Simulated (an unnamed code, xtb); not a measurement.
GFN2-xTB against PBE0-D3(BJ) for Ge2Si2, multiplicity 1. Each level is taken at its own relaxed geometries (xtb for GFN2-xTB; the unnamed code for the rest; where no basis is named, def2-TZVP; DFT functionals carry a dispersion term only where D3 is named).

The structure compared is the lowest at PBE0-D3(BJ) among those that both levels reach and that pass the checks made (modes over 15 cm⁻¹, clear bonding, no singlet with degenerate open orbitals and, where defined, T1 under 0.022 for singlets or 0.03 for open shells and <S²> within 0.1 of the pure value). Its geometry at PBE0-D3(BJ):

```xyz
4

Si     0.0000     1.2067     0.0000
Ge     2.0456     0.0000     0.0000
Si     0.0000    -1.2067     0.0000
Ge    -2.0456     0.0000     0.0000
```
Charge 0, spin multiplicity 1.

```json
[
 {"quantity": "planar, 5 bonds (1 Ge with 2 neighbours, 1 Ge with 3 neighbours, 1 Si with 2 neighbours, 1 Si with 3 neighbours) (Cs) above planar, 5 bonds (2 Ge with 2 neighbours, 2 Si with 3 neighbours) (D2h) (kcal/mol)", "GFN2-xTB": "-3.5", "PBE0-D3(BJ)": "3.5", "GFN2-xTB − PBE0-D3(BJ)": "-7.0"},
 {"quantity": "planar, 5 bonds (2 Ge with 3 neighbours, 2 Si with 2 neighbours) (D2h) above planar, 5 bonds (2 Ge with 2 neighbours, 2 Si with 3 neighbours) (D2h) (kcal/mol)", "GFN2-xTB": "-3.3", "PBE0-D3(BJ)": "8.2", "GFN2-xTB − PBE0-D3(BJ)": "-11.5"},
 {"quantity": "[Si]12=[Ge]3[Si]1=[Ge]23 (C2v) above planar, 5 bonds (2 Ge with 2 neighbours, 2 Si with 3 neighbours) (D2h) (kcal/mol)", "GFN2-xTB": "32.2", "PBE0-D3(BJ)": "52.7", "GFN2-xTB − PBE0-D3(BJ)": "-20.6"},
 {"quantity": "mean Si–Ge bond (Å)", "GFN2-xTB": "2.369", "PBE0-D3(BJ)": "2.375", "GFN2-xTB − PBE0-D3(BJ)": "-0.006"},
 {"quantity": "mean Si–Si bond (Å)", "GFN2-xTB": "2.530", "PBE0-D3(BJ)": "2.413", "GFN2-xTB − PBE0-D3(BJ)": "+0.116"},
 {"quantity": "highest mode (cm⁻¹)", "GFN2-xTB": "401", "PBE0-D3(BJ)": "436", "GFN2-xTB − PBE0-D3(BJ)": "-35"},
 {"quantity": "harmonic zero-point energy (kcal/mol)", "GFN2-xTB": "2.16", "PBE0-D3(BJ)": "2.47", "GFN2-xTB − PBE0-D3(BJ)": "-0.31"}
]
```

Rows whose sign GFN2-xTB reverses: planar, 5 bonds (1 Ge with 2 neighbours, 1 Ge with 3 neighbours, 1 Si with 2 neighbours, 1 Si with 3 neighbours) (Cs) above planar, 5 bonds (2 Ge with 2 neighbours, 2 Si with 3 neighbours) (D2h); planar, 5 bonds (2 Ge with 3 neighbours, 2 Si with 2 neighbours) (D2h) above planar, 5 bonds (2 Ge with 2 neighbours, 2 Si with 3 neighbours) (D2h).

Energy differences are electronic, without zero-point terms. The ab initio and DFT runs are restricted. Only some starts were tried; other isomers or loose complexes may lie lower. These singlets are restricted; the higher structures may have open shells. Modes are matched by rank, not by symmetry. 

PBE0-D3(BJ) is itself an approximate functional, so these are differences between two approximations. Differences are taken before rounding.
The multiplicity was held at 1; other spin states were not compared, and one may lie lower.
Bonds are judged by distance (1.2 times the sum of covalent radii, 1.32 for bridging hydrogen, 1.5 where pieces are held stiffly; atoms across a flat four-ring of two O, N, S or halogen bridges, and doubly bridged s-block atoms, are not joined).
